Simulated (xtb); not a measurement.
C₆H₄Cl, charge +1, singlet, at a GFN2-xTB geometry (a state made from the parent by changing its charge); xtb with GFN1-xTB.

Here is a job for xtb.
```
$ xtb mol.xyz --gfn 1 --chrg 1 --ohess --json

# file mol.xyz
11

Cl    -1.22167128     1.77223728     0.10830500
C     -0.25178011     0.36524890     0.02232110
C     -0.85837740    -0.89049302    -0.03048116
C     -0.08756851    -2.07023416    -0.10188757
C      1.18677349    -1.72161223    -0.10521120
C      1.96700850    -0.65620599    -0.06473070
C      1.13864225     0.48392226     0.00563480
H     -1.93418847    -1.00303603    -0.01860456
H     -0.53489595    -3.04929720    -0.14347240
H      3.04194601    -0.58759570    -0.07878547
H      1.62736082     1.44814055     0.04580580
```

Write the output that xtb gives for this input, abridged.


```
   ID    Z sym.   atoms
    1   17 Cl     1
    2    6 C      2-7
    3    1 H      8-11

           -------------------------------------------------
          |                Calculation Setup                |
           -------------------------------------------------

           -------------------------------------------------
          |                 G F N 1 - x T B                 |
           -------------------------------------------------

          ...................................................
          :                      SETUP                      :
          :.................................................:
          :  # basis functions                  42          :
          :  # atomic orbitals                  41          :
          :  # shells                           23          :
          :  # electrons                        34          :
          :  # halogen bonds                     0          :
          :  max. iterations                   250          :
          :  Hamiltonian                  GFN1-xTB          :
          :  restarted?                      false          :
          :  GBSA solvation                  false          :
          :  PC potential                    false          :
          :  electronic temp.          300.0000000     K    :
          :  accuracy                    1.0000000          :
          :  -> integral cutoff          0.2500000E+02      :
          :  -> integral neglect         0.1000000E-07      :
          :  -> SCF convergence          0.1000000E-05 Eh   :
          :  -> wf. convergence          0.2000000E-04 e    :
          :  Broyden damping             0.4000000          :
          :  net charge                          1          :
          :  unpaired electrons                  0          :
          ...................................................

 iter      E             dE          RMSdq      gap      omega  full diag
   1    -18.7355194 -0.187355E+02  0.930E+00    1.90       0.0  T
   2    -18.7752794 -0.397600E-01  0.553E+00    0.39       1.0  T
   3    -18.7407267  0.345527E-01  0.220E+00    1.84       1.0  T
   4    -18.7870012 -0.462745E-01  0.201E-01    0.89       1.0  T
   5    -18.7871952 -0.193966E-03  0.663E-02    0.92       1.0  T
   6    -18.7872384 -0.432034E-04  0.131E-02    0.89       2.3  T
   7    -18.7872395 -0.117019E-05  0.519E-03    0.89       5.8  T
   8    -18.7872398 -0.208787E-06  0.206E-03    0.89      14.6  T
   9    -18.7872398 -0.122503E-07  0.752E-04    0.89      40.1  T
  10    -18.7872398 -0.706808E-08  0.252E-04    0.89     119.7  T
  11    -18.7872398 -0.634330E-09  0.244E-05    0.89    1234.1  T
  12    -18.7872398 -0.658673E-11  0.295E-08    0.89  100000.0  T

   *** convergence criteria satisfied after 12 iterations ***

         :::::::::::::::::::::::::::::::::::::::::::::::::::::
         ::                     SUMMARY                     ::
         :::::::::::::::::::::::::::::::::::::::::::::::::::::
         :: total energy             -18.493945055590 Eh    ::
         :: gradient norm              0.012330651762 Eh/a0 ::
         :: HOMO-LUMO gap              0.885474659780 eV    ::
         ::.................................................::
         :: SCC energy               -18.787239777778 Eh    ::
         :: -> electrostatic           0.119137395817 Eh    ::
         :: repulsion energy           0.298455367293 Eh    ::
         :: dispersion energy         -0.005160645105 Eh    ::
         :: halogen bond corr.         0.000000000000 Eh    ::
         :: add. restraining           0.000000000000 Eh    ::
         :: total charge               1.000000000117 e     ::
         :::::::::::::::::::::::::::::::::::::::::::::::::::::

      -----------------------------------------------------------
     |                   =====================                   |
     |                        A N C O P T                        |
     |                   =====================                   |
     |               Approximate Normal Coordinate               |
     |                Rational Function Optimizer                |
      -----------------------------------------------------------
      -----------------------------------------------------------
     |                   =====================                   |
     |                        A N C O P T                        |
     |                   =====================                   |
     |               Approximate Normal Coordinate               |
     |                Rational Function Optimizer                |
      -----------------------------------------------------------

          ...................................................
          :                      SETUP                      :
          :.................................................:
          :   optimization level            normal          :
          :   max. optcycles                   200          :
          :   ANC micro-cycles                  20          :
          :   degrees of freedom                27          :
          :.................................................:
          :   RF solver                   davidson          :
          :   write xtbopt.log                true          :
          :   linear?                        false          :
          :   energy convergence         0.5000000E-05 Eh   :
          :   grad. convergence          0.1000000E-02 Eh/α :
          :   maxmium RF displ.          1.0000000          :
          :   Hlow (freq-cutoff)         0.1000000E-01      :
          :   Hmax (freq-cutoff)         5.0000000          :
          :   S6 in model hess.         20.0000000          :
          ...................................................

generating ANC from exact Hessian ...
Using Lindh-Hessian (1995)
 Shifting diagonal of input Hessian by    0.0000000000000000
 Lowest  eigenvalues of input Hessian
[...]
 * total energy  :   -18.4939451 Eh     change        0.4263256E-13 Eh
 * total energy  :   -18.4940933 Eh     change       -0.1482797E-03 Eh
 * total energy  :   -18.4941314 Eh     change       -0.3806198E-04 Eh
 * total energy  :   -18.4941369 Eh     change       -0.5458693E-05 Eh
 * total energy  :   -18.4941381 Eh     change       -0.1265935E-05 Eh
   *** GEOMETRY OPTIMIZATION CONVERGED AFTER 5 ITERATIONS ***
         :: total energy             -18.494138121937 Eh    ::
[...]
                             3 C    0.129
     7   6 C    3.965 --     2 C    1.400     6 C    1.282    11 H    0.938
                             4 C    0.129     5 C    0.123
     8   1 H    0.992 --     3 C    0.938
     9   1 H    0.978 --     4 C    0.926
    10   1 H    0.978 --     6 C    0.926
    11   1 H    0.992 --     7 C    0.938
 ---------------------------------------------------------------------------

Topologies differ in total number of bonds
Writing topology from bond orders to xtbtopo.mol

 dipole moment from electron density (au)
     X       Y       Z
   1.1501  -1.6684  -0.1020  total (Debye):    5.157

           -------------------------------------------------
          |               Frequency Printout                |
           -------------------------------------------------
 projected vibrational frequencies (cm⁻¹)
eigval :       -0.00    -0.00     0.00     0.00     0.00     0.00
eigval :      195.62   249.32   317.95   379.22   391.07   426.47
eigval :      526.36   633.95   645.76   701.42   810.16   847.23
eigval :      884.47   993.14  1003.65  1081.03  1137.60  1137.96
eigval :     1174.02  1349.41  1373.86  1426.33  1750.23  3099.75
eigval :     3100.17  3134.95  3136.84
 reduced masses (amu)
   1: 12.39   2: 24.46   3: 24.06   4: 24.43   5: 14.31   6: 11.66   7: 14.47   8: 17.18
   9: 11.11  10:  9.14  11: 11.50  12: 23.63  13:  7.47  14:  3.61  15: 13.25  16:  6.26
  17:  3.27  18:  3.56  19: 11.17  20:  1.85  21:  4.50  22:  2.83  23: 10.16  24: 12.12
  25:  4.40  26: 10.49  27: 11.42  28: 10.70  29: 11.67  30:  1.85  31:  1.85  32:  1.95
  33:  1.95
 IR intensities (km·mol⁻¹)
   1:  9.82   2:  4.09   3:  3.98   4:  3.31   5: 11.03   6:  1.45   7:  0.01   8:  0.33
   9:  0.01  10:  0.00  11: 12.04  12:  0.00  13: 41.60  14:  0.00  15:  5.60  16:100.49
  17:  0.64  18:  0.01  19: 31.86  20: 42.61  21:  6.84  22: 11.80  23:  9.83  24: 38.55
  25: 22.20  26:  6.50  27:  0.08  28: 34.43  29: 52.69  30: 17.12  31: 12.04  32:113.54
  33: 52.07
 Raman intensities (Ä⁴*amu⁻¹)
   1:  0.00   2:  0.00   3:  0.00   4:  0.00   5:  0.00   6:  0.00   7:  0.00   8:  0.00
   9:  0.00  10:  0.00  11:  0.00  12:  0.00  13:  0.00  14:  0.00  15:  0.00  16:  0.00
  17:  0.00  18:  0.00  19:  0.00  20:  0.00  21:  0.00  22:  0.00  23:  0.00  24:  0.00
  25:  0.00  26:  0.00  27:  0.00  28:  0.00  29:  0.00  30:  0.00  31:  0.00  32:  0.00
  33:  0.00
 output can be read by thermo (or use thermo option).
 writing <g98.out> molden fake output.
 recommended (thermochemical) frequency scaling factor: 1.0
           -------------------------------------------------
          |             Thermodynamic Functions             |
           -------------------------------------------------

c2v symmetry found (for desy threshold:  0.10E+00) used in thermo

          ...................................................
          :                      SETUP                      :
          :.................................................:
          :  # frequencies                          27      :
          :  # imaginary freq.                       0      :
          :  linear?                             false      :
          :  only rotor calc.                    false      :
          :  symmetry                              c2v      :
          :  rotational number                       2      :
          :  scaling factor                  1.0000000      :
          :  rotor cutoff                   50.0000000 cm⁻¹ :
          :  imag. cutoff                  -20.0000000 cm⁻¹ :
          :.................................................:

    mode    ω/cm⁻¹     T·S(HO)/kcal·mol⁻¹    T·S(FR)/kcal·mol⁻¹   T·S(vib)
   ------------------------------------------------------------------------
       1    195.62    -0.64816 ( 99.57%)    -0.65234 (  0.43%)    -0.64817
       2    249.32    -0.51740 ( 99.84%)    -0.58049 (  0.16%)    -0.51750
   ------------------------------------------------------------------------

   temp. (K)  partition function   enthalpy   heat capacity  entropy
                                   cal/mol     cal/K/mol   cal/K/mol   J/K/mol
 298.15  VIB   6.47                 2114.180     17.452     10.803
         ROT  0.123E+06              888.752      2.981     26.279
         INT  0.799E+06             3002.933     20.433     37.082
         TR   0.114E+28             1481.254      4.968     40.026
         TOT                        4484.1868    25.4010    77.1075   322.6177

       T/K    H(0)-H(T)+PV         H(T)/Eh          T*S/Eh         G(T)/Eh
   ------------------------------------------------------------------------
    298.15    0.714601E-02    0.798377E-01    0.366363E-01    0.432014E-01
   ------------------------------------------------------------------------

         :::::::::::::::::::::::::::::::::::::::::::::::::::::
         ::                  THERMODYNAMIC                  ::
         :::::::::::::::::::::::::::::::::::::::::::::::::::::
         :: total free energy         -18.450936680020 Eh   ::
         ::.................................................::
         :: total energy              -18.494138121937 Eh   ::
         :: zero point energy           0.072691692311 Eh   ::
         :: G(RRHO) w/o ZPVE           -0.029490250393 Eh   ::
         :: G(RRHO) contrib.            0.043201441918 Eh   ::
         :::::::::::::::::::::::::::::::::::::::::::::::::::::

optimized geometry written to: xtbopt.xyz

           -------------------------------------------------
          | TOTAL ENERGY              -18.494138121937 Eh   |
          | TOTAL ENTHALPY            -18.414300423146 Eh   |
          | TOTAL FREE ENERGY         -18.450936680020 Eh   |
          | GRADIENT NORM               0.000576239793 Eh/α |
          | HOMO-LUMO GAP               0.923279442734 eV   |
           -------------------------------------------------

normal termination of xtb
```
